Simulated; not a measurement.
Nudged elastic band run: B$_{9}$CN$_{9}$O$_{2}$

Input:

```yaml
crystal:
  lattice:
    - [7.53, 0.0, 0.0]
    - [-3.765, 6.521171, 0.0]
    - [0.0, 0.0, 13.0]
  atoms:
    - { symbol: B, position: [-0.00017348, -0.00074799, 0.06863202] }
    - { symbol: "N", position: [0.22219238, 0.11049248, 0.06887504] }
    - { symbol: B, position: [-0.00047804, 0.33255762, 0.06842596] }
    - { symbol: "N", position: [0.2221621, 0.44376113, 0.06889172] }
    - { symbol: B, position: [-0.00022402, 0.66586148, 0.06845136] }
    - { symbol: "N", position: [0.22218446, 0.77708464, 0.06883228] }
    - { symbol: B, position: [0.33340882, -0.00059878, 0.06877705] }
    - { symbol: "N", position: [0.55549036, 0.11042477, 0.06843435] }
    - { symbol: B, position: [0.33366625, 0.33270733, 0.06827525] }
    - { symbol: "N", position: [0.55555872, 0.4437693, 0.06759643] }
    - { symbol: B, position: [0.33351525, 0.66625911, 0.06831229] }
    - { symbol: "N", position: [0.55550496, 0.7771198, 0.06830161] }
    - { symbol: B, position: [0.66661003, -0.00063288, 0.06847968] }
    - { symbol: "N", position: [0.88882086, 0.11043526, 0.06838205] }
    - { symbol: B, position: [0.66664447, 0.33270743, 0.0680399] }
    - { symbol: "N", position: [0.88878636, 0.44379064, 0.06769556] }
    - { symbol: B, position: [0.66658156, 0.6658992, 0.06836029] }
    - { symbol: "N", position: [0.88883034, 0.77710989, 0.06853807] }
    - { symbol: C, position: [0.22124599, 0.44042806, 0.29578039] }
    - { symbol: O, position: [0.3935705, 0.48759892, 0.29651282] }
    - { symbol: O, position: [0.04886162, 0.3930875, 0.29640627] }
basis:
  ecutwfc: 420.0
kpoints:
  mp_grid: { grid: [2, 2, 1] }
hamiltonian:
  xc: lda
scf:
  occupations: { method: fermi_dirac, width: 0.02 }
  lower_state_search: "off"
neb:
  images: 5
  f_tol: 0.03
  initial_path: idpp
  max_iterations: 49
  final_atoms:
    - { symbol: B, position: [0.01373232, 0.00759835, 0.06092901] }
    - { symbol: "N", position: [0.23482797, 0.1181807, 0.05843911] }
    - { symbol: B, position: [0.01976396, 0.33737296, 0.06343192] }
    - { symbol: "N", position: [0.23665459, 0.45183151, 0.05236966] }
    - { symbol: B, position: [0.01925413, 0.68332979, 0.06327859] }
    - { symbol: "N", position: [0.23656371, 0.78629748, 0.05469722] }
    - { symbol: B, position: [0.3479277, 0.0086993, 0.05733666] }
    - { symbol: "N", position: [0.56625418, 0.11529179, 0.06261778] }
    - { symbol: B, position: [0.34778313, 0.34085991, 0.05634957] }
    - { symbol: "N", position: [0.56614408, 0.45239101, 0.06199984] }
    - { symbol: B, position: [0.34759472, 0.67432204, 0.0548035] }
    - { symbol: "N", position: [0.56858597, 0.78501394, 0.05731955] }
    - { symbol: B, position: [0.67810602, 0.00736977, 0.06147876] }
    - { symbol: "N", position: [0.90216463, 0.11830865, 0.06274841] }
    - { symbol: B, position: [0.67111123, 0.33646669, 0.08608393] }
    - { symbol: "N", position: [0.91288704, 0.45704881, 0.07536182] }
    - { symbol: B, position: [0.67797725, 0.67208606, 0.06135447] }
    - { symbol: "N", position: [0.90222046, 0.78519495, 0.06297346] }
    - { symbol: C, position: [0.05428558, 0.32268971, 0.28904134] }
    - { symbol: O, position: [-0.19459207, 0.40460663, 0.17502523] }
    - { symbol: O, position: [-0.01781904, 0.29123515, 0.36774483] }
  order_check: true
```

Run as:

```bash
$ dft run input.yaml --threads 1 --pin off --max-ram 3072MiB --backend cpu --events-out ev --progress --plain --runs-dir out
```

Output, in part (warnings, iteration lines):

```
NEB end point (image 6): max|allowed force component| = 1.008e-2 eV/Å (the criterion of neb.relax_end_points is 1.000e-2)
NEB iter   1: max|band force component| = 1.093e1 eV/Å  barrier→ = 8.3727 eV  barrier← = 3.8830 eV  Δτ_max = 0.2000 Å  (84 SCF iters)
NEB iter   2: max|band force component| = 1.154e1 eV/Å  barrier→ = 7.1078 eV  barrier← = 2.6181 eV  Δτ_max = 0.1043 Å  (59 SCF iters)
NEB iter   3: max|band force component| = 1.009e1 eV/Å  barrier→ = 5.8990 eV  barrier← = 1.4093 eV  Δτ_max = 0.1027 Å  (48 SCF iters)
NEB iter   4: max|band force component| = 8.282e0 eV/Å  barrier→ = 5.3374 eV  barrier← = 0.8476 eV  Δτ_max = 0.1040 Å  (45 SCF iters)
NEB iter   5: max|band force component| = 9.610e0 eV/Å  barrier→ = 5.2567 eV  barrier← = 0.7670 eV  Δτ_max = 0.0503 Å  (41 SCF iters)
NEB iter   6: max|band force component| = 5.063e0 eV/Å  barrier→ = 5.2143 eV  barrier← = 0.7246 eV  Δτ_max = 0.1009 Å  (39 SCF iters)
NEB iter   7: max|band force component| = 9.457e0 eV/Å  barrier→ = 5.1572 eV  barrier← = 0.6675 eV  Δτ_max = 0.0506 Å  (41 SCF iters)
NEB iter   8: max|band force component| = 3.299e0 eV/Å  barrier→ = 5.1330 eV  barrier← = 0.6433 eV  Δτ_max = 0.1016 Å  (40 SCF iters)
[... lines left out ...]
NEB iter  49: max|band force component| = 1.905e0 eV/Å  barrier→ = 5.2554 eV  barrier← = 0.7656 eV  CI = image 5  Δτ_max = 0.2000 Å  (37 SCF iters)
Error: NEB band did not converge after 49 iterations: max|band force component| = 1.91e0 eV/Å (threshold 3.0e-2); raise `neb.max_iterations` in a new run, which can start from the last band evaluated (`neb.initial_path`, with `crystal.atoms` and `neb.final_atoms` set to its first and last images), …
```

The run ended unconverged. The band didn't meet its force threshold, so its energies are provisional: the largest band force was still 1.91 eV/Å, and over the last iterations the top moved between 5.01 and 5.26 eV. Neighbouring images lie up to 2.0 Å apart, so the band is torn or far too coarse. Limits of this set-up: slab without dipole correction, no dispersion correction for a molecule that may bind weakly.

Final band (atoms are numbered from 1 in the order of the input):

```json
{"image": "0", "path coordinate (Å)": "0.00", "energy (eV)": "0.00", "C19–O20 (Å)": "1.16", "B15–O20 (Å)": "4.10", "N16–O20 (Å)": "4.71"}
{"image": "1", "path coordinate (Å)": "1.97", "energy (eV)": "0.00", "C19–O20 (Å)": "1.16", "B15–O20 (Å)": "5.12", "N16–O20 (Å)": "4.03"}
{"image": "2", "path coordinate (Å)": "3.94", "energy (eV)": "0.01", "C19–O20 (Å)": "1.16", "B15–O20 (Å)": "3.91", "N16–O20 (Å)": "3.22"}
{"image": "3", "path coordinate (Å)": "5.91", "energy (eV)": "0.05", "C19–O20 (Å)": "1.16", "B15–O20 (Å)": "3.58", "N16–O20 (Å)": "2.97"}
{"image": "4", "path coordinate (Å)": "7.88", "energy (eV)": "4.52", "C19–O20 (Å)": "2.55", "B15–O20 (Å)": "2.38", "N16–O20 (Å)": "1.48"}
{"image": "5", "path coordinate (Å)": "9.86", "energy (eV)": "5.26", "C19–O20 (Å)": "3.23", "B15–O20 (Å)": "1.33", "N16–O20 (Å)": "1.43"}
{"image": "6", "path coordinate (Å)": "10.97", "energy (eV)": "4.49", "C19–O20 (Å)": "2.69", "B15–O20 (Å)": "1.45", "N16–O20 (Å)": "1.47"}
```

The run took 29 min on 1 thread of Arm Neoverse V2 (shared host), peak memory 1.1 GiB.
